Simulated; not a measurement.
Series: 14-atom H-ended SiGe nanodots. All species are isolated molecules in the gas phase. Each species was relaxed from one start; no search for lower structures was made at this level. All members: neutral, multiplicity 1. Level: PBE-D3(BJ)/def2-SVP.  The sites of the replaced atoms aren't shown; other arrangements give other values. The ionisation energy is E(N − 1 electrons) − E(N electrons) at the parent's geometry.

```csv
species,k (number of Ge atoms),vertical ionisation energy (Delta-SCF) (eV)
Si14H20 nanodot,0,7.99
"Si12Ge2H20 nanodot, form with Ge on one chosen set of sites",2,7.94
"Si10Ge4H20 nanodot, form with Ge on one chosen set of sites",4,7.90
"Si8Ge6H20 nanodot, form with Ge on one chosen set of sites",6,7.85
"Si6Ge8H20 nanodot, form with Ge on one chosen set of sites",8,withheld
"Si4Ge10H20 nanodot, form with Ge on one chosen set of sites",10,7.77
"Si2Ge12H20 nanodot, form with Ge on one chosen set of sites",12,7.72
Ge14H20 nanodot,14,7.68
```

Task: Fit vertical ionisation energy (Delta-SCF) = a + b·x to the 7 complete rows by least squares, with x = k, the number of Ge atoms. Give a, b and the rms residual, and predict the withheld value.

Result: Means of the 7 rows: x̄ = 6.8571, ȳ = 7.8357 eV. Σ(x − x̄)² = 166.86 and Σ(x − x̄)(y − ȳ) = -3.6743, so b = -0.022 and a = ȳ − b·x̄ = 7.987 eV. The rms residual is 0.003 eV. At x = 8 the line gives 7.81 eV. The run for Si6Ge8H20 nanodot, form with Ge on one chosen set of sites gave 7.81 eV, so the line is off by 0.00 eV, within twice the rms residual.

Codes: unnamed code.
